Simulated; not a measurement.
Program: an electronic-structure code. Geometries: PBE0-D4/def2-TZVP. ΔE: electronic, gas phase. CCSD(T)/CBS adds triple-zeta CCSD(T) − MP2 to the extrapolated MP2 energy (def2 sets, frozen cores). Functionals use def2-TZVPP. B3LYP here is the variant with VWN-RPA as its local correlation; programs differ in this. Each species was taken in one conformer, which may not be the lowest.

Reaction (ligand exchange at the Si–C bond): `[SiH3]C[SiH]1CO1` + `NB(N)O` → `NB(N)O[SiH3]` + `C[SiH]1CO1`

`[SiH3]C[SiH]1CO1`:

```xyz
13

Si   -1.823    0.932   -0.228
C    -0.889   -0.689   -0.064
Si    0.910   -0.550   -0.470
C     2.159   -0.020    0.718
O     2.003   -1.456    0.390
H    -1.562    1.540   -1.560
H    -3.286    0.712   -0.087
H    -1.372    1.881    0.823
H    -0.987   -1.054    0.963
H    -1.348   -1.429   -0.728
H     1.157   -0.441   -1.926
H     1.911    0.200    1.755
H     3.126    0.377    0.414
```

`NB(N)O`:

```xyz
9

N     1.173   -0.261   -0.355
B    -0.207   -0.102   -0.047
N    -0.669    0.942    0.788
O    -1.171   -0.960   -0.547
H     1.531   -0.991   -0.942
H     1.886    0.350   -0.003
H    -1.645    1.043    0.998
H    -0.079    1.629    1.216
H    -0.819   -1.650   -1.108
```

`NB(N)O[SiH3]`:

Cartesian coordinates in Å:
```
N 0.864 1.189 -0.547
B 0.762 -0.145 -0.079
N 1.859 -1.036 -0.089
O -0.439 -0.633 0.411
Si -1.987 -0.126 0.447
H 0.108 1.846 -0.477
H 1.718 1.591 -0.888
H 1.761 -1.982 0.230
H 2.780 -0.796 -0.402
H -2.075 1.362 0.368
H -2.602 -0.573 1.720
H -2.749 -0.697 -0.694
```

`C[SiH]1CO1`:

Z-matrix (Å, degrees):
```
C
Si 1 1.851
H 1 1.093 2 110.9
H 1 1.091 2 110.4 3 -120.6
H 1 1.093 2 110.4 3 119.4
C 2 1.805 1 123.8 3 104.5
O 2 1.662 1 117.9 3 163.5
H 2 1.482 1 113.3 3 -56.8
H 6 1.089 2 122.0 1 0.9
H 6 1.088 2 122.5 1 -160.7
```

```json
{"level": "PBE0-D4", "ΔE (kcal/mol)": "-20.1", "difference from CCSD(T)/CBS": "1.8"}
{"level": "PBE", "ΔE (kcal/mol)": "-19.6", "difference from CCSD(T)/CBS": "2.3"}
{"level": "r2SCAN", "ΔE (kcal/mol)": "-22.0", "difference from CCSD(T)/CBS": "-0.1"}
{"level": "B3LYP", "ΔE (kcal/mol)": "-23.5", "difference from CCSD(T)/CBS": "-1.6"}
{"level": "CCSD/def2-TZVPP", "ΔE (kcal/mol)": "-22.6", "difference from CCSD(T)/CBS": "-0.7"}
{"level": "MP2/def2-QZVPP", "ΔE (kcal/mol)": "-22.1", "difference from CCSD(T)/CBS": "-0.2"}
{"level": "SCS-MP2/def2-QZVPP", "ΔE (kcal/mol)": "-23.2", "difference from CCSD(T)/CBS": "-1.3"}
{"level": "HF/CBS(def2)", "ΔE (kcal/mol)": "-27.1", "difference from CCSD(T)/CBS": "-5.2"}
{"level": "MP2/CBS(def2)", "ΔE (kcal/mol)": "-22.0", "difference from CCSD(T)/CBS": "-0.1"}
{"level": "CCSD/CBS(def2)", "ΔE (kcal/mol)": "-22.5", "difference from CCSD(T)/CBS": "-0.6"}
{"level": "CCSD(T)/CBS", "ΔE (kcal/mol)": "-21.9", "difference from CCSD(T)/CBS": "0"}
```

Largest T1 diagnostic among the species: 0.013.

In def2-TZVPP, CCSD(T) changes the Hartree–Fock value by +4.8 kcal/mol (the triples alone add +0.6 kcal/mol) and MP2 changes it by +4.7 kcal/mol. From PBE to PBE0 (25 % exact exchange), in def2-TZVPP and without D4, ΔE moves by −0.8 kcal/mol.

CCSD(T)/CBS has its own doubt, a few kJ/mol and more with outer-core shells, so smaller differences from it don't rank the levels.

Wall times of runs on species here (9 to 13 atoms): PBE0-D4/def2-TZVPP single point (4 runs), 2.6 to 4.1 s each; MP2/def2-QZVPP single point (4 runs), 20 to 32 s each; PBE0-D4/def2-TZVP relaxation (4 runs), 23 to 57 s each; PBE0-D4/def2-TZVP vibrational analysis (3 runs), 1.8 to 2.5 min each; CCSD(T)/def2-TZVPP single point (4 runs), 74 s to 4.2 min each. They ran on 2 to 4 threads of Arm Neoverse V1 or Arm Neoverse V2 (where recorded). Some hosts were shared, so the times are rough. The program was a development build.
